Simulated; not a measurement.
Reactions of CH3AlFN, SMILES `N=[CH][AlH][F]`.

Calculated with an electronic-structure code (gas phase, PBE0-D4/def2-TZVP geometries, no zero-point term in ΔE). CCSD(T)/CBS is the MP2 limit (def2-TZVPP, def2-QZVPP) plus CCSD(T) − MP2 in def2-TZVPP, frozen cores. This one scheme is used for every species. Functionals use def2-TZVPP. B3LYP here is the variant with VWN-RPA as its local correlation; programs differ in this. Elements past krypton have def2 core potentials. For Cd, Se outer-core shells are correlated without core-valence functions, which leaves a few kJ/mol of doubt a bond. Scalar relativity is left out up to krypton. One conformer a species, not always the lowest.

```csv
reaction,CCSD(T)/CBS(def2) (kJ/mol)
`N=[CH][AlH][F]` + `[AlH2][NH]CS` → `N=[CH][Al]([F])[SH]` + `C[NH][AlH2]`,-166
`N=[CH][AlH][F]` + `OCS[SiH3]` → `[F][AlH][S][SiH3]` + `N=CCO`,-178
`N=[CH][AlH][F]` + `N=CNCS` → `N=C[NH][AlH][F]` + `N=CCS`,-127
`N=[CH][AlH][F]` + `NBCl` → `N=CNBCl` + `[F][AlH2]`,24
`N=[CH][AlH][F]` + `F/C(=C/Cl)C[SiH3]` → `N=[CH][AlH][CH2][SiH3]` + `FC(F)=CCl`,?
`N=[CH][AlH][F]` → `F[CH]1[NH][AlH]1`,236
`N=[CH][AlH][F]` + NH₃ → `N=[CH][AlH][NH2]` + H–F,?
`N=[CH][AlH][F]` + `C=NCO[SiH3]` → `N=[CH][AlH2]` + `C=NC(F)O[SiH3]`,232
`N=[CH][AlH][F]` + `[NH2][Cd][NH2]` → `N=[CH][AlH][NH2]` + `[NH2][Cd][F]`,?
`N=[CH][AlH][F]` + H₂Se → `[F][AlH][SeH]` + `C=N`,-136
```

**Question.** Fill in the missing values. (Estimate.)

**Answer.** The program gave: `N=[CH][AlH][F]` + `F/C(=C/Cl)C[SiH3]` → `N=[CH][AlH][CH2][SiH3]` + `FC(F)=CCl`: +231.4 kJ/mol; `N=[CH][AlH][F]` + NH₃ → `N=[CH][AlH][NH2]` + H–F: +88.6 kJ/mol; `N=[CH][AlH][F]` + `[NH2][Cd][NH2]` → `N=[CH][AlH][NH2]` + `[NH2][Cd][F]`: +39.8 kJ/mol.

Largest T1 diagnostic: 0.016, for `[NH2][Cd][F]`.

Wall times of runs on species here (2 to 13 atoms): PBE0-D4/def2-TZVPP single point (28 runs), 0.15 to 4.4 s each on 2 to 4 threads, plus one NVIDIA H100 GPU for one of the runs; PBE0-D4/def2-TZVP vibrational analysis (23 runs), 1.2 s to 3.1 min each on 2 to 4 threads. They ran on various AMD EPYC, Arm Neoverse and Intel Xeon processors (where recorded). Some hosts and some GPUs were shared, so the times are rough. The program was a development build.
